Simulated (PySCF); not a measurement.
C$_{3}$H$_{8}$N, charge -1, singlet, at a GFN2-xTB geometry of the parent state (a state made from the parent by changing its charge) (in this run its highest filled SCF level lies above zero, so its values depend strongly on the basis, on diffuse functions most of all); DF-R2SCAN/cc-pVDZ (PySCF).

Here is a job for PySCF.
```python
from pyscf import gto, scf, dft

mol = gto.M(
    atom='''
C     1.83837788    0.50768624    0.14523692
N     0.47015236    0.43049383    0.36749993
C    -0.35118331   -0.32436927   -0.54864423
C    -1.73716938   -0.54538228    0.04424207
H     2.31059317   -0.39053467   -0.20746643
H     2.38702468    1.14489471    0.81266347
H     0.05420302    1.31043497    0.64595892
H    -0.44485095    0.17886649   -1.52564641
H     0.14296480   -1.28515797   -0.71687676
H    -1.65803034   -1.04878092    1.00444777
H    -2.33823590   -1.15637235   -0.62364002
H    -2.24488629    0.40558487    0.19305125
''',
    basis='cc-pvdz',
    charge=-1,
    verbose=4,
)

mf = dft.RKS(mol)
mf.xc = 'r2scan'
mf = mf.density_fit(auxbasis='def2-universal-jkfit')
mf.kernel()
```

The log (banner, timings and long lists left out):

```
PySCF version 2.14.0

[INPUT] verbose = 4
[INPUT] num. atoms = 12
[INPUT] num. electrons = 34
[INPUT] charge = -1
[INPUT] spin (= nelec alpha-beta = 2S) = 0
[INPUT] symmetry False subgroup None
[INPUT] Mole.unit = angstrom
[INPUT] Symbol           X                Y                Z      unit          X                Y                Z       unit  Magmom
[INPUT]  1 C      1.838377880000   0.507686240000   0.145236920000 AA    3.474030706659   0.959387950810   0.274458001975 Bohr   0.0
[INPUT]  2 N      0.470152360000   0.430493830000   0.367499930000 AA    0.888459197218   0.813515437015   0.694474218497 Bohr   0.0
[INPUT]  3 C     -0.351183310000  -0.324369270000  -0.548644230000 AA   -0.663640275418  -0.612969083525  -1.036787334523 Bohr   0.0
[INPUT]  4 C     -1.737169380000  -0.545382280000   0.044242070000 AA   -3.282774360180  -1.030623142391   0.083605395484 Bohr   0.0
[INPUT]  5 H      2.310593170000  -0.390534670000  -0.207466430000 AA    4.366388276591  -0.738003568447  -0.392054732741 Bohr   0.0
[INPUT]  6 H      2.387024680000   1.144894710000   0.812663470000 AA    4.510822897778   2.163537443363   1.535711389739 Bohr   0.0
[INPUT]  7 H      0.054203020000   1.310434970000   0.645958920000 AA    0.102428862924   2.476363197353   1.220685446520 Bohr   0.0
[INPUT]  8 H     -0.444850950000   0.178866490000  -1.525646410000 AA   -0.840646461753   0.338008678962  -2.883053877826 Bohr   0.0
[INPUT]  9 H      0.142964800000  -1.285157970000  -0.716876760000 AA    0.270164317453  -2.428596590102  -1.354700741466 Bohr   0.0
[INPUT] 10 H     -1.658030340000  -1.048780920000   1.004447770000 AA   -3.133223248819  -1.981908703469   1.898131191730 Bohr   0.0
[INPUT] 11 H     -2.338235900000  -1.156372350000  -0.623640020000 AA   -4.418625465626  -2.185227039520  -1.178508838118 Bohr   0.0
[INPUT] 12 H     -2.244886290000   0.405584870000   0.193051250000 AA   -4.242220268891   0.766444324567   0.364813990505 Bohr   0.0

nuclear repulsion = 126.237151467024
number of shells = 44
number of NR pGTOs = 160
number of NR cGTOs = 96
basis = cc-pvdz
ecp = {}

******** <class 'pyscf.df.df_jk.DFRKS'> ********
method = DFRKS
initial guess = minao
damping factor = 0
level_shift factor = 0
DIIS = <class 'pyscf.scf.diis.CDIIS'>
diis_start_cycle = 1
diis_space = 8
diis_damp = 0
SCF conv_tol = 1e-09
SCF conv_tol_grad = None
SCF max_cycles = 50
direct_scf = False
XC library pyscf.dft.libxc version 7.1.2
    S. Lehtola, C. Steigemann, M. J. T. Oliveira, and M. A. L. Marques,  SoftwareX 7, 1–5 (2018)
XC functionals = r2scan
    J. W. Furness, A. D. Kaplan, J. Ning, J. P. Perdew, and J. Sun,  J. Phys. Chem. Lett. 11, 8208–8215 (2020)
    J. W. Furness, A. D. Kaplan, J. Ning, J. P. Perdew, and J. Sun,  J. Phys. Chem. Lett. 11, 9248–9248 (2020)
    J. W. Furness, A. D. Kaplan, J. Ning, J. P. Perdew, and J. Sun,  J. Phys. Chem. Lett. 11, 8208–8215 (2020)
    J. W. Furness, A. D. Kaplan, J. Ning, J. P. Perdew, and J. Sun,  J. Phys. Chem. Lett. 11, 9248–9248 (2020)
radial grids:
    Treutler-Ahlrichs [JCP 102, 346 (1995); DOI:10.1063/1.469408] (M4) radial grids

becke partition: Becke, JCP 88, 2547 (1988); DOI:10.1063/1.454033
pruning grids: <function nwchem_prune>
grids dens level: 3
symmetrized grids: False
atomic radii adjust function: <function treutler_atomic_radii_adjust>
small_rho_cutoff = 0
Set gradient conv threshold to 3.16228e-05
Initial guess from minao.
tot grids = 134720
init E= -173.854585628642
  HOMO = -0.153780254629741  LUMO = 0.0229852285014052  gap/eV = 4.81003
cycle= 1 E= -173.457447639633  delta_E= 0.397  |g|= 0.751  |ddm|= 3.21
  HOMO = 0.254323838955288  LUMO = 0.302755760290936  gap/eV = 1.31790
cycle= 2 E= -172.375607666018  delta_E= 1.08  |g|= 1.67  |ddm|= 13.9
  HOMO = 0.139858292839276  LUMO = 0.251329139305244  gap/eV = 3.03328
cycle= 3 E= -173.576409410691  delta_E= -1.2  |g|= 0.422  |ddm|= 13.9
  HOMO = 0.167986683085758  LUMO = 0.231518625771008  gap/eV = 1.72879
cycle= 4 E= -173.629933352198  delta_E= -0.0535  |g|= 0.113  |ddm|= 0.76
  HOMO = 0.192379780843741  LUMO = 0.221220702579204  gap/eV = 0.78480
cycle= 5 E= -173.635396901249  delta_E= -0.00546  |g|= 0.0424  |ddm|= 1.39
  HOMO = 0.185519195419732  LUMO = 0.222015742919951  gap/eV = 0.99312
cycle= 6 E= -173.636241516277  delta_E= -0.000845  |g|= 0.012  |ddm|= 0.469
  HOMO = 0.186063811798508  LUMO = 0.221643433069567  gap/eV = 0.96817
cycle= 7 E= -173.636295465486  delta_E= -5.39e-05  |g|= 0.00338  |ddm|= 0.0981
  HOMO = 0.185734201629901  LUMO = 0.221564838197484  gap/eV = 0.97500
cycle= 8 E= -173.636298166152  delta_E= -2.7e-06  |g|= 0.00145  |ddm|= 0.00831
  HOMO = 0.185695548494281  LUMO = 0.221509341629814  gap/eV = 0.97454
cycle= 9 E= -173.636298620377  delta_E= -4.54e-07  |g|= 0.000402  |ddm|= 0.00233
  HOMO = 0.185657174488056  LUMO = 0.221511958286186  gap/eV = 0.97566
cycle= 10 E= -173.636298669598  delta_E= -4.92e-08  |g|= 0.000155  |ddm|= 0.00189
  HOMO = 0.185652735699056  LUMO = 0.221521303684279  gap/eV = 0.97603
cycle= 11 E= -173.636298676087  delta_E= -6.49e-09  |g|= 4.35e-05  |ddm|= 0.00066
  HOMO = 0.18565283706997  LUMO = 0.22152397455605  gap/eV = 0.97610
cycle= 12 E= -173.636298676298  delta_E= -2.11e-10  |g|= 3.33e-05  |ddm|= 0.000271
  HOMO = 0.185655018228713  LUMO = 0.221523203189539  gap/eV = 0.97602
cycle= 13 E= -173.636298676637  delta_E= -3.39e-10  |g|= 6.16e-06  |ddm|= 0.000213
  HOMO = 0.185652969185389  LUMO = 0.221523183172946  gap/eV = 0.97608
Extra cycle  E= -173.636298676561  delta_E= 7.58e-11  |g|= 1.6e-05  |ddm|= 0.000136
converged SCF energy = -173.636298676561
```
